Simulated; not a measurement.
A set of 12 reactions (ligand exchange), with CCSD(T)/CBS values in kJ/mol:

```tsv
reaction	ΔE
`BN=C=C` + `O[CH2][GeH3]` → `BO[CH2][GeH3]` + `C=C=N`	-27.6
`O[Si](O)(O)[O][Al]([F])[Cl]` + NH₃ → `N[Si](O)(O)O` + `[OH][Al]([F])[Cl]`	71.0
`BO[SiH2]S[SiH3]` + `[NH2][AlH][OH]` → `B[O][AlH][NH2]` + `O[SiH2]S[SiH3]`	-7.1
`F[Si](Cl)(Cl)[O][GeH3]` + H₂S → `F[Si](S)(Cl)Cl` + `[OH][GeH3]`	81.0
`[CH3][AlH][C]1(O)BC1` + HI → `[CH3][AlH][I]` + `OC1BC1`	-148.3
`B[SiH](B)F` + H–F → `B[SiH](F)F` + BH₃	-156.9
`C[CH](C)[AlH][OH]` + CH₃SH → `C[S][AlH][OH]` + `CCC`	-134.2
`[Cl][SnH2][I]` + HCl → `[Cl][SnH2][Cl]` + HI	25.5
`BB` + `N[SiH2]CO` → `BN[SiH2]CO` + BH₃	-134.4
`[GaH2][O][SbH2]` + `C=N` → `C=[N][SbH2]` + `[OH][GaH2]`	23.7
`BC[SiH](O)F` + `[OH][GeH2][F]` → `B[O][GeH2][F]` + `C[SiH](O)F`	-120.6
`C[SiH2]SP` + `CN[SiH3]` → `C[SiH2]N(C)[SiH3]` + `PS`	5.2
```

Program: an electronic-structure code. Geometries: PBE0-D4/def2-TZVP. ΔE: electronic, gas phase. CBS: MP2 limit from def2 TZ/QZ plus the TZ coupled-cluster correction, frozen cores. This one scheme is used for every species. DFT in def2-TZVPP. B3LYP here is the variant with VWN-RPA as its local correlation; programs differ in this. def2 core potentials past Kr. For Ga, Ge, I, Sb, Sn outer-core shells are correlated without core-valence functions, which leaves a few kJ/mol of doubt a bond. Scalar relativity is left out up to krypton. Each species was taken in one conformer, which may not be the lowest.

Q: Give the mean, mean absolute and largest difference (level minus CCSD(T)/CBS, kJ/mol) for: PBE-D4, PBE0-D4, B3LYP-D4, ωB97X-V, B2PLYP, r2SCAN, HF/def2-TZVPP, MP2/def2-TZVPP, SCS-MP2/def2-TZVPP, CCSD/def2-TZVPP, HF/def2-QZVPP, SCS-MP2/def2-QZVPP, MP2/CBS(def2), CCSD/CBS(def2). (An estimate is asked.)

A: the program gave:
```
             level  mean  mean absolute  largest
            PBE-D4   4.3           11.5     27.8
           PBE0-D4   2.4            6.9     17.1
          B3LYP-D4   0.2            2.6      7.3
           ωB97X-V  -1.0            2.6     -8.7
            B2PLYP  -2.5            3.3     -8.9
            r2SCAN   1.1            5.8     13.3
     HF/def2-TZVPP  -7.9           14.4    -47.6
    MP2/def2-TZVPP  -2.7            2.8     -9.6
SCS-MP2/def2-TZVPP  -3.8            4.7    -15.5
   CCSD/def2-TZVPP  -1.9            3.8     -8.4
     HF/def2-QZVPP  -7.6           15.1    -46.4
SCS-MP2/def2-QZVPP  -3.2            3.7    -15.2
     MP2/CBS(def2)  -1.6            4.0     -7.6
    CCSD/CBS(def2)  -0.8            2.1     -9.3
```

The largest T1 diagnostic in the set is 0.017, for `BN=C=C` (customary mark 0.02).

CCSD(T)/CBS is a level of theory with its own doubt, and the functionals carry their triple-zeta basis error, so these figures describe this set and don't rank the functionals.

Wall times of runs on species here (2 to 16 atoms): PBE0-D4/def2-TZVPP single point (46 runs), 0.15 to 19 s each on 2 to 4 threads, plus one NVIDIA H100 GPU for 2 of the runs; wB97X-V/def2-TZVPP single point (46 runs), 0.4 to 43 s each on 2 to 4 threads, plus one NVIDIA H100 GPU for 2 of the runs; PBE0-D4/def2-TZVP relaxation (46 runs), 0.6 s to 4.6 min each on 2 to 4 threads, plus one NVIDIA H100 GPU for 3 of the runs; PBE0-D4/def2-TZVP vibrational analysis (40 runs), 1.2 s to 7 min each on 2 to 4 threads, plus one NVIDIA H100 GPU for 3 of the runs. They ran on various AMD EPYC, Arm Neoverse and Intel Xeon processors (where recorded). Some hosts and some GPUs were shared with other jobs. The program was a development build.
